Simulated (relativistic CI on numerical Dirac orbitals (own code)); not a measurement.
# Calculated levels, Cn CVII

Computed by Dirac-Coulomb-Breit CI, separate exchange-only KLI orbitals for each configuration, model QED, unscaled Slater integrals (own radial code, finite nucleus).

Configurations in the expansion (outside the closed core 1s2): 2s²2p², 2s2p³, 2p⁴, 2s²2p3s, 2s²2p3p, 2s²2p3d, 2p³3s, 2s2p²3s, 2p³3p, 2p³3d, 2s²2p4s, 2s2p²3p, 2s²2p4p, 2s²3s², 2s²2p4d, 2s²2p4f, 2s2p²3d, 2s²3s3p, 2s²3s3d, 2s²2p5s, 2s²3p², 2s²2p5p, 2s²2p5d, 2s²2p5f, 2s²2p5g, 2s²3p3d, 2s²3d², 2s2p3s², 2s2p²4s, 2s2p²4p, 2s2p3s3p, 2s2p²4d, 2s2p²4f, 2s2p3s3d, 2s2p3p², 2s2p3p3d. Levels of other configurations are missing.

The lowest level is 2s²2p² ³P0, with 67 % of that term; Hund's rules for 2s²2p² give ³P with J = 0, in agreement.

```tsv
No.	Configuration	Term	J	E (eV)	%	Next component (%)	Lifetime (s)	jj configuration (%)
1	2s²2p²	³P	0	0.0	67	33 ¹S		2p1/2^2 (100)
2	2s²2p²	³P	1	11229.2	100		1.41e-13	2p1/2 2p3/2 (100)
3	2s²2p²	¹D	2	11237.8	66	34 ³P	3.83e-12	2p1/2 2p3/2 (100)
4	2s2p³	³P°	2	11785.3	50	23 ⁵S°	7.61e-12	2s 2p3/2 (100)
5	2s2p³	¹P°	1	11953.0	33	28 ³D°	7.95e-16	2s 2p3/2 (100)
6	2s²2p²	³P	2	22602.9	66	33 ¹D	4.06e-14	2p3/2^2 (99)
7	2s²2p²	¹S	0	22724.3	66	33 ³P	3.95e-14	2p3/2^2 (99)
8	2s2p³	⁵S°	2	23001.6	51	45 ³D°	3.12e-15	2s 2p1/2 2p3/2^2 (100)
9	2s2p³	³D°	3	23036.7	100		3.31e-15	2s 2p1/2 2p3/2^2 (100)
10	2s2p³	³P°	0	23199.1	100		1.03e-15	2s 2p1/2 2p3/2^2 (100)
11	2s2p³	¹D°	2	23231.3	74	22 ³D°	5.28e-16	2s 2p1/2 2p3/2^2 (100)
12	2s2p³	³S°	1	23235.0	51	41 ³D°	5.43e-16	2s 2p1/2 2p3/2^2 (100)
13	2s2p³	³P°	1	23238.5	61	31 ¹P°	9.32e-16	2s 2p1/2 2p3/2^2 (100)
14	2p⁴	³P	2	23822.4	66	33 ¹D	5.39e-16	2p3/2^2 (99)
15	2p⁴	¹S	0	23945.4	66	33 ³P	5.20e-16	2p3/2^2 (99)
16	2s²2p3s	³P°	0	30504.9	100		4.42e-16	2p1/2 3s (100)
17	2s²2p3s	³P°	1	30506.2	67	33 ¹P°	3.86e-16	2p1/2 3s (100)
18	2s²2p3p	³D	1	30647.0	74	22 ¹P	2.78e-14	2p1/2 3p1/2 (100)
19	2s²2p3p	³P	0	30773.1	65	32 ¹S	1.15e-14	2p1/2 3p1/2 (98)
20	2s2p²3s	⁵P	1	31033.4	38	33 ³S	4.40e-16	2s 2p1/2^2 3s (100)
21	2s2p²3s	³P	0	31129.0	66	32 ¹S	4.63e-16	2s 2p1/2^2 3s (98)
22	2s2p²3p	³P°	1	31200.5	33	19 ⁵D°	2.49e-16	2s 2p1/2^2 3p1/2 (100)
23	2s2p²3p	³P°	0	31210.6	55	38 ⁵D°	2.28e-14	2s 2p1/2^2 3p1/2 (100)
24	2s²2p3p	³D	2	34017.4	50	33 ¹D	5.22e-15	2p1/2 3p3/2 (100)
25	2s²2p3p	³P	1	34021.2	50	30 ³S	5.58e-15	2p1/2 3p3/2 (100)
26	2s²2p3d	³F°	2	34119.5	75	20 ¹D°	6.47e-16	2p1/2 3d3/2 (100)
27	2s²2p3d	³D°	1	34146.1	50	33 ¹P°	6.99e-17	2p1/2 3d3/2 (100)
28	2s2p³	³P°	2	34508.3	50	21 ⁵S°	1.05e-15	2s 2p3/2^3 (100)
29	2s2p²3p	³P°	2	34549.0	38	17 ⁵P°	4.87e-15	2s 2p1/2^2 3p3/2 (100)
30	2s2p²3p	³D°	1	34566.4	28	27 ³P°	6.19e-16	2s 2p1/2^2 3p3/2 (100)
```

Energies count from the lowest computed level; ° marks odd parity; lifetimes are radiative, by E1, M1, E2, M2 decay to levels of this space only. Filled j subshells are mostly left out of the jj labels.

The mean weight of the leading LS term, summed over parents, in these 30 levels is 62 %, and that of the leading jj configuration (from the same eigenvectors) 100 %, so jj coupling describes them better and the LS labels are nominal.

At this charge energies of transitions that change n are usually good to better than 1 %, and those within a shell (Δn = 0) to a few per cent.

LS names give the leading component of a level, which can be under half, so a name can repeat, a term be missing and a line seem to break the LS rules.

Timing: the calculation behind this took 1.9 s on one thread (processor not recorded).
